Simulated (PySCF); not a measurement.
A species of formula C5H10NPSi has this rotational fingerprint, computed with wB97X-D/def2-SVPD in PySCF (dipole) on a GFN2-xTB geometry, gas phase:

| Quantity | Value |
| --- | --- |
| Rotational constants | A = 3229, B = 804.6, C = 775.9 MHz |
| Dipole components | \|μa\| = 2.68 D, \|μb\| = 0.86 D, \|μc\| = 1.81 D |
| Inertial defect | -133.23 u·Å² |
| κ | -0.98 |

Question: Which candidate fits, each taken in the one conformer that was computed?
A. `[N:1]#[C:2][CH2:3][C@@H:4]1[CH2:5][C@@H:6]1[SiH2:7][PH2:8]` with C2–C3–C4–C5 -90°, C5–C6–Si7–P8 -127°, C6–Si7–P8–H -69° and -162°
B. `[N:1]#[C:2][C@@H:3]1[CH2:4][CH2:5][Si@@H:6]([PH2:7])[CH2:8]1` with C5–Si6–P7–H -83° and -176°, C2–C3–C4–C5 -68°, C3–C4–C5–Si6 -39°, C4–C5–Si6–P7 -97°, C5–Si6–C8–C3 12°
C. `[CH3:1][C@@:2]1([C:3]#[N:4])[CH2:5][C@@H:6]1[SiH2:7][PH2:8]` with C5–C6–Si7–P8 -145°, C6–Si7–P8–H 177° and 83°
D. `[N:1]#[C:2][CH2:3][C@@H:4]1[CH2:5][C@H:6]1[SiH2:7][PH2:8]` with C2–C3–C4–C5 34°, C5–C6–Si7–P8 -166°, C6–Si7–P8–H 169° and 76°
E. `[CH3:1]/[N:2]=[CH:3]/[C:4]#[C:5][Si@@H:6]([CH3:7])[PH2:8]` with C5–Si6–P8–H 48° and -44°

Answer: B. It is N#C[C@@H]1CC[Si@@H](P)C1, a near-prolate asymmetric top, point group C1. The candidates at the same level (rigid rotor, commonest isotopes):

```json
{"SMILES": "C[C@@]1(C#N)C[C@@H]1[SiH2]P", "A (MHz)": "1960", "B (MHz)": "977.5", "C (MHz)": "867.8", "μa (D)": "1.18", "μb (D)": "3.24", "μc (D)": "1.42", "Δ (u·Å²)": "-192.46", "point group": "C1", "rotor": "asymmetric top"}
{"SMILES": "N#C[C@@H]1CC[Si@@H](P)C1", "A (MHz)": "3229", "B (MHz)": "804.6", "C (MHz)": "775.9", "μa (D)": "2.68", "μb (D)": "0.86", "μc (D)": "1.81", "Δ (u·Å²)": "-133.23", "point group": "C1", "rotor": "near-prolate asymmetric top"}
{"SMILES": "N#CC[C@@H]1C[C@H]1[SiH2]P", "A (MHz)": "2478", "B (MHz)": "666.5", "C (MHz)": "589.0", "μa (D)": "1.08", "μb (D)": "2.95", "μc (D)": "1.85", "Δ (u·Å²)": "-104.13", "point group": "C1", "rotor": "near-prolate asymmetric top"}
{"SMILES": "C/N=C/C#C[Si@@H](C)P", "A (MHz)": "2877", "B (MHz)": "460.7", "C (MHz)": "423.8", "μa (D)": "1.35", "μb (D)": "0.34", "μc (D)": "0.65", "Δ (u·Å²)": "-79.94", "point group": "C1", "rotor": "near-prolate asymmetric top"}
{"SMILES": "N#CC[C@@H]1C[C@@H]1[SiH2]P", "A (MHz)": "2161", "B (MHz)": "798.5", "C (MHz)": "630.0", "μa (D)": "4.16", "μb (D)": "1.86", "μc (D)": "0.74", "Δ (u·Å²)": "-64.46", "point group": "C1", "rotor": "asymmetric top"}
```

`C/N=C/C#C[Si@@H](C)P` has C 45 % too low; `N#CC[C@@H]1C[C@@H]1[SiH2]P` has A 33 % too low; `C[C@@]1(C#N)C[C@@H]1[SiH2]P` has A 39 % too low; `N#CC[C@@H]1C[C@H]1[SiH2]P` has C 24 % too low. No structure here is proved a minimum.

Cost: 5 timed runs behind this (TDDFT wB97X-D/def2-SVPD; inputs of 18 atoms) needed 73 s to 4.9 min of wall time each (median 3.1 min), on one thread of various Arm Neoverse and Intel Xeon processors. The hosts were shared, so the times are rough.
